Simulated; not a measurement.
All-electron atom: Mt in [Rn] 5f14 6d7 7d2 (a chosen configuration; the ground configuration is not known). All-electron calculation, Dirac Kohn-Sham, BLYP, spin-unpolarised, spherical densities, point nucleus; open shells fill j = l - 1/2 first. Program: a radial shooting solver on a logarithmic mesh with Libxc functionals.

Normalised radial functions P(r) = r R(r) (large component), r in bohr:

| r | 6p1/2 | 5f7/2 | 6d3/2 |
|---|---|---|---|
| 0.0007769 | 0.0315 | 0.0000 | 0.0000 |
| 0.0009264 | 0.0357 | 0.0000 | 0.0001 |
| 0.001096 | 0.0402 | 0.0000 | 0.0001 |
| 0.001307 | 0.0458 | 0.0000 | 0.0001 |
| 0.001558 | 0.0522 | 0.0000 | 0.0002 |
| 0.001843 | 0.0593 | 0.0000 | 0.0003 |
| 0.002198 | 0.0679 | 0.0000 | 0.0004 |
| 0.002621 | 0.0780 | 0.0000 | 0.0005 |
| 0.003125 | 0.0897 | 0.0000 | 0.0008 |
| 0.003697 | 0.1026 | 0.0000 | 0.0012 |
| 0.004409 | 0.1180 | 0.0000 | 0.0017 |
| 0.005257 | 0.1354 | 0.0000 | 0.0025 |
| 0.006219 | 0.1538 | 0.0001 | 0.0037 |
| 0.007415 | 0.1745 | 0.0001 | 0.0054 |
| 0.008842 | 0.1959 | 0.0003 | 0.0080 |
| 0.01046 | 0.2154 | 0.0005 | 0.0116 |
| 0.01247 | 0.2329 | 0.0009 | 0.0171 |
| 0.01487 | 0.2437 | 0.0017 | 0.0248 |
| 0.01759 | 0.2439 | 0.0030 | 0.0351 |
| 0.02098 | 0.2282 | 0.0055 | 0.0497 |
| 0.02502 | 0.1908 | 0.0100 | 0.0689 |
| 0.02959 | 0.1308 | 0.0172 | 0.0919 |
| 0.03529 | 0.0414 | 0.0299 | 0.1204 |
| 0.04208 | -0.0695 | 0.0507 | 0.1511 |
| 0.04978 | -0.1822 | 0.0818 | 0.1785 |
| 0.05936 | -0.2826 | 0.1305 | 0.1979 |
| 0.07078 | -0.3319 | 0.2003 | 0.1981 |
| 0.08372 | -0.3008 | 0.2889 | 0.1703 |
| 0.09984 | -0.1696 | 0.4026 | 0.1046 |
| 0.119 | 0.0454 | 0.5265 | 0.0031 |
| 0.142 | 0.2814 | 0.6373 | -0.1175 |
| 0.1679 | 0.4349 | 0.6984 | -0.2199 |
| 0.2002 | 0.4259 | 0.6754 | -0.2720 |
| 0.2388 | 0.2039 | 0.5281 | -0.2311 |
| 0.2825 | -0.1478 | 0.2607 | -0.0972 |
| 0.3368 | -0.5032 | -0.1273 | 0.1081 |
| 0.4016 | -0.6507 | -0.5588 | 0.3046 |
| 0.4751 | -0.4871 | -0.9256 | 0.4016 |
| 0.5665 | -0.0330 | -1.1776 | 0.3491 |
| 0.6756 | 0.5291 | -1.2493 | 0.1394 |
| 0.7991 | 0.9597 | -1.1603 | -0.1515 |
| 0.9529 | 1.1591 | -0.9556 | -0.4639 |
| 1.136 | 1.0886 | -0.7051 | -0.7042 |
| 1.344 | 0.8547 | -0.4776 | -0.8241 |
| 1.603 | 0.5584 | -0.2858 | -0.8296 |
| 1.911 | 0.3065 | -0.1525 | -0.7376 |
| 2.261 | 0.1457 | -0.0744 | -0.5952 |
| 2.696 | 0.0548 | -0.0305 | -0.4282 |
| 3.215 | 0.0164 | -0.0105 | -0.2753 |
| 3.803 | 0.0040 | -0.0032 | -0.1607 |
| 4.535 | 0.0007 | -0.0007 | -0.0794 |
| 5.407 | 0.0001 | -0.0001 | -0.0336 |
| 6.448 | 0.0000 | 0.0000 | -0.0119 |
| 7.628 | 0.0000 | 0.0000 | -0.0036 |
| 9.096 | 0.0000 | 0.0000 | -0.0008 |
| 10.85 | 0.0000 | 0.0000 | -0.0001 |
| 12.83 | 0.0000 | 0.0000 | 0.0000 |
| 15.3 | 0.0000 | 0.0000 | 0.0000 |
| 18.24 | 0.0000 | 0.0000 | 0.0000 |
| 21.58 | 0.0000 | 0.0000 | 0.0000 |
| 25.73 | 0.0000 | 0.0000 | 0.0000 |

6p1/2: eigenvalue -86.158 eV, 4 radial nodes at r = 0.0378, 0.115, 0.264, 0.573 bohr, <r> = 1.08 bohr, 90 % of the charge inside 1.54 bohr. 5f7/2: eigenvalue -55.665 eV, 1 radial node at r = 0.319 bohr, <r> = 0.788 bohr, 90 % of the charge inside 1.20 bohr. 6d3/2: eigenvalue -15.800 eV, 3 radial nodes at r = 0.120, 0.308, 0.735 bohr, <r> = 1.80 bohr, 90 % of the charge inside 2.72 bohr.

Timing: the calculation behind this took 0.35 s of wall time on one thread (processor not recorded).
